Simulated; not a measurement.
Np2+, configuration [Hg] 5f5 6p5 6d1 (not the ground configuration).

All-electron calculation, Dirac Kohn-Sham, BLYP, spin-unpolarised, spherical densities, point nucleus; open shells fill j = l - 1/2 first. Program: a radial shooting solver on a logarithmic mesh with Libxc functionals.

Energy parts (eV):
part                       energy
total                  -785851.20
kinetic                 970507.81
electron-nucleus      -2034517.87
Hartree                 291479.98
exchange-correlation    -13321.12

Orbitals (lengths in bohr, moments of r in powers of bohr; r(max) is where P^2 peaks):
\begin{tabular}{lrrrrrr}
orbital & occ. & eigenvalue (eV) & <r^4> & <1/r> & <r^2> & r(max) \\ \hline
1s1/2 & 2 & -118959.7 & 1.843e-07 & 125.6 & 0.0002533 & 0.007950 \\
2s1/2 & 2 & -22316.46 & 0.00002489 & 31.79 & 0.003727 & 0.04771 \\
2p1/2 & 2 & -21521.00 & 0.00001421 & 31.66 & 0.002564 & 0.03396 \\
2p3/2 & 4 & -17477.75 & 0.00002734 & 23.08 & 0.003729 & 0.04303 \\
3s1/2 & 2 & -5660.921 & 0.0008852 & 11.54 & 0.02413 & 0.1348 \\
3p1/2 & 2 & -5300.631 & 0.0007502 & 11.43 & 0.02166 & 0.1247 \\
3p3/2 & 4 & -4366.300 & 0.001208 & 9.158 & 0.02778 & 0.1427 \\
3d3/2 & 4 & -3800.633 & 0.0007626 & 9.062 & 0.02081 & 0.1096 \\
3d5/2 & 6 & -3612.333 & 0.0008735 & 8.610 & 0.02244 & 0.1144 \\
4s1/2 & 2 & -1459.807 & 0.01788 & 4.946 & 0.1117 & 0.2998 \\
4p1/2 & 2 & -1297.222 & 0.01819 & 4.829 & 0.1113 & 0.2957 \\
4p3/2 & 4 & -1052.292 & 0.02802 & 4.049 & 0.1387 & 0.3305 \\
4d3/2 & 4 & -794.8383 & 0.02923 & 3.870 & 0.1377 & 0.3181 \\
4d5/2 & 6 & -749.9816 & 0.03292 & 3.711 & 0.1463 & 0.3281 \\
4f5/2 & 6 & -411.4043 & 0.03452 & 3.448 & 0.1392 & 0.2784 \\
4f7/2 & 8 & -399.6075 & 0.03657 & 3.389 & 0.1435 & 0.2827 \\
5s1/2 & 2 & -334.5728 & 0.3199 & 2.200 & 0.4776 & 0.6214 \\
5p1/2 & 2 & -271.0431 & 0.3838 & 2.086 & 0.5184 & 0.6389 \\
5p3/2 & 4 & -212.3458 & 0.5987 & 1.795 & 0.6469 & 0.7112 \\
5d3/2 & 4 & -119.7840 & 1.017 & 1.571 & 0.8194 & 0.7672 \\
5d5/2 & 6 & -111.1026 & 1.163 & 1.510 & 0.8752 & 0.7910 \\
6s1/2 & 2 & -61.5585 & 7.880 & 0.9210 & 2.342 & 1.325 \\
6p1/2 & 2 & -43.3154 & 12.90 & 0.8133 & 2.949 & 1.447 \\
6p3/2 & 3 & -33.9124 & 22.55 & 0.6926 & 3.887 & 1.646 \\
5f5/2 & 5 & -16.1464 & 14.02 & 0.9515 & 2.495 & 1.023 \\
5f7/2 & 0 & -15.2307 & 16.33 & 0.9233 & 2.672 & 1.045 \\
6d3/2 & 1 & -14.4105 & 116.1 & 0.4657 & 8.447 & 2.242 \\
6d5/2 & 0 & -13.7436 & 135.6 & 0.4454 & 9.151 & 2.340 \\
\end{tabular}

The highest occupied level is 6d3/2 at -14.411 eV. The configuration is held as typed, so some empty levels lie below it. Summed over all electrons, <r^2> = 61.13 bohr^2, which gives a Langevin (diamagnetic) susceptibility term of -48.4 x 10^-6 cm^3/mol. The density falls to 0.001 e/bohr^3 at r = 4.07 bohr.

Time and hardware: the run behind this took 0.33 s of wall time on one thread (processor not recorded).
